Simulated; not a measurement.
Consider the redistribution: `N=[CH][Al]([SH])[Cl]` + `B[SiH](F)CC` → `[CH3][Al]([SH])[Cl]` + `B[SiH](F)CC=N`.

Isolated molecules relaxed with PBE0-D4/def2-TZVP; ΔE leaves out vibrations. CBS: MP2 limit from def2 TZ/QZ plus the TZ coupled-cluster correction, frozen cores. One conformer a species, not always the lowest.

```json
{"species": "`N=[CH][Al]([SH])[Cl]`", "CCSD/def2-TZVPP energy (Eh)": "-1194.02415"}
{"species": "`B[SiH](F)CC`", "CCSD/def2-TZVPP energy (Eh)": "-494.46132"}
{"species": "`[CH3][Al]([SH])[Cl]`", "CCSD/def2-TZVPP energy (Eh)": "-1140.00228"}
{"species": "`B[SiH](F)CC=N`", "CCSD/def2-TZVPP energy (Eh)": "-548.50201"}
```

Q: Work out ΔE.

A: ΔE = (-1140.00228) + (-548.50201) − (-1194.02415) − (-494.46132) = -0.01882 Eh = -0.51 eV. CCSD(T)/CBS gives -0.52 eV.

Largest T1 diagnostic among the species: 0.012.

From PBE to PBE0 (25 % exact exchange), in def2-TZVPP and without D4, ΔE moves by −0.03 eV.

Wall-clock times of runs on species here: CCSD(T)/def2-TZVPP single point (4 runs), 46 s to 13 min each. They ran on 2 to 4 threads of AMD EPYC 9R45 or Arm Neoverse V2 (where recorded). Some shared hosts; development build.
